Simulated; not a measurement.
Q: Species: neutral plutonium. Configuration: [Rn] 5f6 7s1 6d1 (not the ground configuration). All-electron calculation, scalar-relativistic Kohn-Sham, r2SCAN, spin-polarised, spherical densities, finite nucleus; open shells are filled with parallel spins first (spin-orbit coupling, left out, can overturn this in heavy ions); meta-GGA in the generalised Kohn-Sham scheme; Fermi nuclear charge, rms radius 5.8948 fm. Program: a radial shooting solver on a logarithmic mesh with Libxc functionals. Some entries of the table are withheld. Estimate them.

orbital  occ.  eigenvalue (eV)  r(max) (bohr)  <1/r> (bohr^-1)
1s down     1        -122308.9       0.007815            127.4
1s up       1        -122308.9       0.007815            127.4
2s up       1        -23093.99        0.04671            30.08
2s down     1        -23093.99        0.04671            30.08
2p up       3        -19049.38        0.04015            24.83
2p down     3        -19049.37        0.04015            24.83
3s up       1        -5884.941         0.1323            11.08
3s down     1        -5884.131         0.1323            11.08
3p up       3        -4764.057         0.1356            9.606
3p down     3        -4763.212         0.1356            9.607
3d up       5        -3818.311         0.1111            8.880
3d down     5        -3817.667         0.1111            8.880
4s up       1        -1524.857         0.2944            4.836
4s down     1        -1524.458         0.2945            4.835
4p up       3        -1157.655         0.3154            4.240
4p down     3        -1157.393         0.3154            4.238
4d up       5        -796.4930         0.3184            3.827
4d down     5        -796.1704         0.3184            3.826
4f up       7        -418.5484         0.2761            3.482
4f down     7        -417.8663         0.2762            3.482
5s up       1        -341.0405         0.6105            2.180
5s down     1        -338.6682         0.6090            2.191
5p up       3        -227.2180         0.6785            1.879
5p down     3        -223.8509         0.6762            1.890
5d up       5        -108.5050         0.7636            1.566
5d down     5        -104.2202         0.7605            1.576
6s up       1              (1)          1.297           0.9310
6s down     1              (2)          1.305           0.9144
6p up       3         -23.2730          1.557           0.7287
6p down     3         -20.2518          1.573           0.7142
7s up       1          -4.1298          3.525           0.3008
5f up       6          -2.2926         0.9906           0.9696
6d up       1          -1.3781          2.478           0.3637

A: 
(1) 6s up eigenvalue (eV): -50.4220
(2) 6s down eigenvalue (eV): -46.4786

Timing: the calculation behind this took 0.42 s on one thread of Arm Neoverse N1. The host was shared with other jobs, which can slow a run.
